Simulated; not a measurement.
Input (HF/def2-TZVPPD): A basis named .json is the Basis Set Exchange file of that set.

Input:
```yaml
crystal:
  periodic: [false, false, false]
  atoms:
    - {symbol: Sb, position_ang: [0.00257964, -0.00328867, 0.34540711]}
    - {symbol: F, position_ang: [-1.31061602, -0.95160558, -0.65180333]}
    - {symbol: F, position_ang: [-0.18142934, 1.61584890, -0.63579149]}
    - {symbol: F, position_ang: [1.47742737, -0.64560754, -0.66971215]}
basis:
  gaussian:
    orbitals: def2-TZVPPD.json
hamiltonian:
  xc: hf
total_charge: 1
magnetization: {spin_polarized: true, initial_magnetization: 1}
```

Output:

```
WARN dft: RAYON_NUM_THREADS=1 ignored (pool sized by the plan → 1); use --threads N
Functional definition: HF
integrals: 0.09 GiB planned
1233 factors; their error is unknown
mean field: 0.75 GiB planned
mean field evaluation 1: about -14610.9958 eV, gradient 5.7e1 eV
mean field evaluation 2: about -14614.4654 eV, gradient 5.2e1 eV
mean field evaluation 4: about -14621.9470 eV, gradient 1.2e0 eV
mean field evaluation 8: about -14621.9733 eV, gradient 1.6e-1 eV
mean field evaluation 16: about -14622.6526 eV, gradient 2.4e-5 eV
mean field evaluation 32: about -14621.3186 eV, gradient 1.0e0 eV
mean field evaluation 64: about -14621.9720 eV, gradient 2.5e-1 eV
mean field -14622.65263794 eV, -537.3725728543 hartree, gradient 2.1e-5 eV, S^2 0.790882; 0 other end points of the search recorded, 0 dependent functions left out
reference -14622.65263794 eV, -537.3725728543 hartree; 25, 24 occupied and 151, 152 virtual orbitals, 1233 factors
Total energy: -14622.65263794 eV, -537.3725728543 hartree
```
